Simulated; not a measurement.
A set of 12 reactions (group exchange), with CCSD(T)/CBS values in kJ/mol:

```
                                                                 reaction      ΔE
               `F[Si](F)(Cl)Cl` + `FC1CC1` → `F[SiH](Cl)Cl` + `FC1(F)CC1`   204.1
                    `C=C=C(O)[SiH2]S` + `OBF` → `OB(F)[SiH2]S` + `C=C=CO`    33.7
                        `BB(C)BCl` + `COC(C)=N` → `BB(C)OC` + `CC(=N)BCl`  -126.6
`C[O][Al]([Cl])[Cl]` + `CCOC(=O)CC` → `CC[O][Al]([Cl])[Cl]` + `CCC(=O)OC`    -2.6
                        `B[CH2][AlH2]` + `COCO` → `BCO` + `CO[CH2][AlH2]`   111.5
                    `[InH2][I]` + `B[SiH2]CBr` → `B[SiH2][InH2]` + `BrCI`   152.0
          `N=[CH][AlH][F]` + `O=[CH][GeH3]` → `[F][AlH][GeH3]` + `N=CC=O`   -62.3
          `CS[SiH2]O[SiH3]` + `CCC(O)=S` → `CC[SiH2]O[SiH3]` + `CSC(O)=S`    55.6
                        `C=CC1=CC1` + `CC(=O)O` → `C=CCC(=O)O` + `C1=CC1`    39.5
          `O[SiH2][SiH2][ZnH]` + `COCO` → `C[O][ZnH]` + `OC[SiH2][SiH2]O`   -21.6
                   `N[CH2][SnH3]` + `C#CCC` → `C#C[CH](C)[SnH3]` + CH₃NH₂   -11.7
               `C[O][Al]([OH])[Br]` + SiH₄ → `C[O][Al]([OH])[SiH3]` + HBr   153.6
```

Program: an electronic-structure code. Geometries: PBE0-D4/def2-TZVP. ΔE: electronic, gas phase. CCSD(T)/CBS adds triple-zeta CCSD(T) − MP2 to the extrapolated MP2 energy (def2 sets, frozen cores). This one scheme is used for every species. Functionals use def2-TZVPP. B3LYP here is the variant with VWN-RPA as its local correlation; programs differ in this. def2 core potentials past Kr. For Br, Ge, I, In, Sn outer-core shells are correlated without core-valence functions, which leaves a few kJ/mol of doubt a bond. Scalar relativity is left out up to krypton. Each species was taken in one conformer, which may not be the lowest. Close contacts that the SMILES don't draw, and that count in the energies: O···B 1.68 Å in `BCO`.

Give the mean, mean absolute and largest difference (level minus CCSD(T)/CBS, kJ/mol) for: PBE-D4, r2SCAN-D4, PBE0-D4, ωB97X-V, B2PLYP, B3LYP, HF/def2-TZVPP, MP2/def2-TZVPP, SCS-MP2/def2-TZVPP, CCSD/def2-TZVPP, MP2/def2-QZVPP, SCS-MP2/def2-QZVPP, HF/CBS(def2), MP2/CBS(def2). (Best estimate.)

The calculation gave: 
| level | mean | mean absolute | largest |
| --- | --- | --- | --- |
| PBE-D4 | -4.9 | 13.5 | -33.5 |
| r2SCAN-D4 | 0.4 | 6.6 | 22.0 |
| PBE0-D4 | -1.1 | 8.7 | 19.2 |
| ωB97X-V | 0.7 | 5.4 | 14.6 |
| B2PLYP | 0.9 | 2.9 | 6.8 |
| B3LYP | 0.7 | 5.8 | -11.3 |
| HF/def2-TZVPP | 12.7 | 14.1 | 88.6 |
| MP2/def2-TZVPP | 0.5 | 4.6 | 9.6 |
| SCS-MP2/def2-TZVPP | 1.0 | 3.5 | 8.8 |
| CCSD/def2-TZVPP | 1.1 | 2.6 | 11.0 |
| MP2/def2-QZVPP | 0.9 | 5.2 | 11.0 |
| SCS-MP2/def2-QZVPP | 1.5 | 4.5 | 10.2 |
| HF/CBS(def2) | 12.7 | 13.3 | 88.3 |
| MP2/CBS(def2) | 1.2 | 5.3 | 12.2 |

The largest T1 diagnostic in the set is 0.017, for `C[O][ZnH]` (customary mark 0.02).

CCSD(T)/CBS is a level of theory with its own doubt, and the functionals carry their triple-zeta basis error, so these figures describe this set and don't rank the functionals.

Wall times of runs on species here (2 to 17 atoms): PBE-D4/def2-TZVPP single point (47 runs), 0.35 to 8.5 s each on 2 to 4 threads, plus one NVIDIA H100 GPU for 3 of the runs; r2SCAN-D4/def2-TZVPP single point (47 runs), 0.5 to 15 s each on 2 to 4 threads, plus one NVIDIA H100 GPU for 3 of the runs; wB97X-V/def2-TZVPP single point (47 runs), 0.8 to 22 s each on 2 to 4 threads, plus one NVIDIA H100 GPU for 3 of the runs; MP2/def2-QZVPP single point (39 runs), 4.4 to 52 s each on 2 to 4 threads, plus one NVIDIA H100 GPU for 4 of the runs; PBE0-D4/def2-TZVP relaxation (47 runs), 1.4 s to 3.6 min each on 2 to 4 threads, plus one NVIDIA H100 GPU for 5 of the runs; PBE0-D4/def2-TZVP vibrational analysis (35 runs), 3.5 s to 3.7 min each on 2 to 4 threads, plus one NVIDIA H100 GPU for 2 of the runs. They ran on various AMD EPYC, Arm Neoverse and Intel Xeon processors (where recorded). Some hosts and some GPUs were shared, so the times are rough. The program was a development build.
